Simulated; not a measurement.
Consider the formal exchange of groups at the Si–B bond: `CB(O)[SiH2]I` + `C=C` → `C=C[SiH2]I` + `CBO`.

Computed with an electronic-structure code on PBE0-D4/def2-TZVP structures; ΔE is electronic, products minus reactants. CCSD(T)/CBS is the MP2 limit (def2-TZVPP, def2-QZVPP) plus CCSD(T) − MP2 in def2-TZVPP, frozen cores. This one scheme is used for every species. Elements past krypton have def2 core potentials. For I outer-core shells are correlated without core-valence functions, which leaves a few kJ/mol of doubt a bond. One conformer a species, not always the lowest.

| species | HF/CBS(def2) energy (Eh) |
| --- | --- |
| `CB(O)[SiH2]I` | -726.68560 |
| `C=C` | -78.07079 |
| `C=C[SiH2]I` | -664.32031 |
| `CBO` | -140.44905 |

(1) Work out ΔE.

Largest T1 diagnostic among the species: 0.012.

Answers

(1) ΔE = (-664.32031) + (-140.44905) − (-726.68560) − (-78.07079) = -0.01297 Eh = -34.1 kJ/mol. CCSD(T)/CBS gives -23.1 kJ/mol.

From PBE to PBE0 (25 % exact exchange), in def2-TZVPP and without D4, ΔE moves by −3.9 kJ/mol. In def2-TZVPP, CCSD(T) changes the Hartree–Fock value by +10.4 kJ/mol (the triples alone add +1.2 kJ/mol) and MP2 changes it by +3.2 kJ/mol.

Wall-clock times of runs on species here (6 to 11 atoms): PBE0-D4/def2-TZVPP single point (4 runs), 0.5 to 2.6 s each; CCSD(T)/def2-TZVPP single point (4 runs), 2.7 s to 2.2 min each. They ran on 2 to 4 threads of various AMD EPYC, Arm Neoverse and Intel Xeon processors (where recorded). Some hosts were shared with other jobs. The program was a development build.
